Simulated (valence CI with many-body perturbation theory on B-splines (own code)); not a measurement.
# Missing levels of Bk⁸¹⁺

Computed by configuration interaction combined with many-body perturbation theory (CI+MBPT): six valence electrons over a frozen Dirac-Fock core [Ne], radial functions for each j: 9 s, 9 p, 8 d, 6 f, 3 g, 1 h, with the one-electron correlation potential Σ1, the two-electron term Σ2, the three-electron term Σ3, Breit, model QED; selected CI, second order for the rest, scaled by the run's own slope (own B-spline code, finite nucleus).

The last digits are not significant, and no measured levels were compared; by estimate large intervals hold to a few tenths of a per cent, small ones and those within an open d or f shell to about a per cent. Among the levels kept, up to 1400 cm⁻¹ of a level comes from second order outside the variational space, and about a tenth of that is noise between levels of different J, which matters for small intervals.

| Level | E (× 10³ cm⁻¹) |
| --- | --- |
| (3s^2 3p1/2^2 3p3/2^2) J=2 | 0.00 |
| (3s^2 3p1/2^2 3p3/2^2) J=0 | ? |
| (3s^2 3p1/2^2 3p3/2 3d3/2) J=2 | 2699.7 |
| (3s^2 3p1/2^2 3p3/2 3d3/2) J=3 | ? |
| (3s^2 3p1/2^2 3p3/2 3d3/2) J=1 | 2804.9 |
| (3s^2 3p1/2^2 3p3/2 3d3/2) J=0 | 2807.8 |
| (3s^2 3p1/2^2 3p3/2 3d5/2) J=4 | 4995.5 |
| (3s^2 3p1/2^2 3p3/2 3d5/2) J=2 | 5099.3 |
| (3s^2 3p1/2^2 3p3/2 3d5/2) J=3 | 5294.2 |
| (3s^2 3p1/2^2 3p3/2 3d5/2) J=1 | ? |
| (3s^2 3p1/2^2 3d3/2^2) J=2 | 5518.2 |
| (3s^2 3p1/2^2 3d3/2^2) J=0 | ? |
| (3s^2 3p1/2^2 3d3/2 3d5/2) J=3 | 7881.1 |
| (3s^2 3p1/2^2 3d3/2 3d5/2) J=2 | 8004.8 |
| (3s^2 3p1/2^2 3d3/2 3d5/2) J=4 | 8047.6 |
| (3s^2 3p1/2^2 3d3/2 3d5/2) J=1 | 8073.7 |
| (3s^2 3p1/2^2 3d5/2^2) J=4 | ? |
| (3s^2 3p1/2^2 3d5/2^2) J=2 | 10453 |
| (3s^2 3p1/2^2 3d5/2^2) J=0 | 10749 |
| (3s^2 3p1/2 3p3/2^3) J=1 | ? |

Levels are named by their leading jj configuration (3d3/2^4 stands for four electrons in 3d with j = 3/2), which in mixed levels can hold well under half, so a name can repeat and another be missing.

(1) The levels stand in rising order. What does the calculation give for the missing energies?

Answers

(1) (3s^2 3p1/2^2 3p3/2^2) J=0 228.23; (3s^2 3p1/2^2 3p3/2 3d3/2) J=3 2801.8; (3s^2 3p1/2^2 3p3/2 3d5/2) J=1 5432.0; (3s^2 3p1/2^2 3d3/2^2) J=0 5815.1; (3s^2 3p1/2^2 3d5/2^2) J=4 10338; (3s^2 3p1/2 3p3/2^3) J=1 10838.

The run behind this took 7.6 min (wall time) on one thread of Intel Xeon at 2.3 GHz. The host was shared, so the time is rough.
